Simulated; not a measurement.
Removal energies from the seaborgium ion Sg32+, [Xe] 4f14 5d(3/2: 4, 5/2: 2), by Delta-SCF beside the eigenvalue of the level emptied. Method: Dirac Kohn-Sham, PBE, spin-unpolarised, spherical densities, finite nucleus; Fermi nuclear charge, rms radius of each element as measured or else 0.836 A^(1/3) + 0.57 fm; computed with a radial shooting solver on a logarithmic mesh with Libxc functionals. Sub-shells are occupied by j as written (lower j first in brackets).

removed from                                       final configuration  Delta-SCF (eV)  -eigenvalue (eV)
5d5/2                                     [Xe] 4f14 5d(3/2: 4, 5/2: 1)          1036.8            1017.6
5d3/2                                     [Xe] 4f14 5d(3/2: 3, 5/2: 2)          1065.5            1045.8
5p3/2         [Kr] 4d10 4f14 5s2 5p(1/2: 2, 3/2: 3) 5d(3/2: 4, 5/2: 2)          1210.4            1190.1
5p1/2         [Kr] 4d10 4f14 5s2 5p(1/2: 1, 3/2: 4) 5d(3/2: 4, 5/2: 2)          1380.2            1357.6

Cost: 5 timed runs behind this took 0.31 to 0.32 s of wall time each (median 0.31 s), on one thread (processor not recorded).
